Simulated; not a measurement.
`B[CH2][GeH2][SeH]` + `CC=C=N` → `CC([SeH])=C=N` + `B[CH2][GeH3]`  (formal exchange of groups at the Se–Ge bond)

Program: an electronic-structure code. Geometries: PBE0-D4/def2-TZVP. ΔE: electronic, gas phase. CCSD(T)/CBS is the MP2 limit (def2-TZVPP, def2-QZVPP) plus CCSD(T) − MP2 in def2-TZVPP, frozen cores. DFT in def2-TZVPP. B3LYP here is the variant with VWN-RPA as its local correlation; programs differ in this. For Ge, Se outer-core shells are correlated without core-valence functions, which leaves a few kJ/mol of doubt a bond. Scalar relativity is left out up to krypton. One conformer a species, not always the lowest.

| level | ΔE (kJ/mol) | difference from CCSD(T)/CBS |
| --- | --- | --- |
| r2SCAN-D4 | 97.4 | -1.3 |
| PBE0-D4 | 98.2 | -0.5 |
| B3LYP-D4 | 96.8 | -1.9 |
| ωB97X-V | 96.9 | -1.8 |
| PBE | 93.2 | -5.5 |
| r2SCAN | 97.5 | -1.2 |
| PBE0 | 98.5 | -0.2 |
| B3LYP | 97.6 | -1.1 |
| HF/def2-TZVPP | 109.2 | 10.5 |
| MP2/def2-TZVPP | 92.5 | -6.2 |
| SCS-MP2/def2-TZVPP | 92.4 | -6.3 |
| CCSD/def2-TZVPP | 97.4 | -1.3 |
| CCSD(T)/def2-TZVPP | 94.4 | -4.3 |
| HF/def2-QZVPP | 108.2 | 9.5 |
| SCS-MP2/def2-QZVPP | 94.2 | -4.5 |
| HF/CBS(def2) | 108.1 | 9.4 |
| CCSD(T)/CBS | 98.7 | 0 |

Largest T1 diagnostic among the species: 0.013.

In def2-TZVPP, CCSD(T) changes the Hartree–Fock value by −14.8 kJ/mol (the triples alone add −3.0 kJ/mol) and MP2 changes it by −16.7 kJ/mol. From PBE to PBE0 (25 % exact exchange), in def2-TZVPP and without D4, ΔE moves by +5.3 kJ/mol.

CCSD(T)/CBS has its own doubt, a few kJ/mol and more with outer-core shells, so smaller differences from it don't rank the levels.

Wall-clock times of runs on species here (9 to 11 atoms): PBE0-D4/def2-TZVPP single point (4 runs), 2 to 4 s each; r2SCAN-D4/def2-TZVPP single point (4 runs), 2.8 to 5.5 s each; PBE0-D4/def2-TZVP relaxation (4 runs), 19 to 69 s each; PBE0-D4/def2-TZVP vibrational analysis (3 runs), 1.7 to 3.4 min each. They ran on 2 to 4 threads of various Arm Neoverse and Intel Xeon processors. The hosts were shared, and the program was a development build.
